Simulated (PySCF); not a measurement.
Al(Cl)(OH)2(NH3) (AlClH5NO2), SMILES N.[OH][Al]([Cl])[OH] (of its parts, which are bonded in the computed structure), neutral, multiplicity 1.

Geometry optimised at r2SCAN-D4/def2-SVP. The structure was generated by enumeration; whether it is a known compound was not checked. One conformer was computed; it need not be the lowest.

Calculation: TDDFT-PBE/def2-SVPD (PySCF 2.14.0).

Vertical excitations.  State labels are in the subgroup Cs.

Computed excitation energies, oscillator strengths and character:
```
state  symmetry  energy (eV)  λ (nm)      f                            main pairs
-----  --------  -----------  ------  -----  ------------------------------------
S1           A"         5.18     239  0.000                       HOMO→LUMO 100 %
S2           A'         5.73     216  0.035                      HOMO−1→LUMO 99 %
S3           A"         5.74     216  0.028                     HOMO−2→LUMO 100 %
S4           A'         5.88     211  0.017                      HOMO−3→LUMO 99 %
S5           A"         6.32     196  0.001                      HOMO→LUMO+1 99 %
S6           A"         6.37     195  0.001                      HOMO−4→LUMO 99 %
S7           A'         6.52     190  0.072                      HOMO−5→LUMO 99 %
S8           A'         6.87     181  0.027                    HOMO−1→LUMO+1 86 %
S9           A"         6.94     179  0.045                    HOMO−2→LUMO+1 96 %
S10          A'         7.02     177  0.011  HOMO−3→LUMO+1 51 %, HOMO→LUMO+2 47 %
T1           A"         5.12     242      0                       HOMO→LUMO 100 %
T2           A'         5.64     220      0                     HOMO−1→LUMO 100 %
T3           A"         5.66     219      0                     HOMO−2→LUMO 100 %
T4           A'         5.80     214      0                     HOMO−3→LUMO 100 %
```
Triplets are in the Tamm–Dancoff approximation, which puts them higher than full response would, so one can lie above its singlet here.
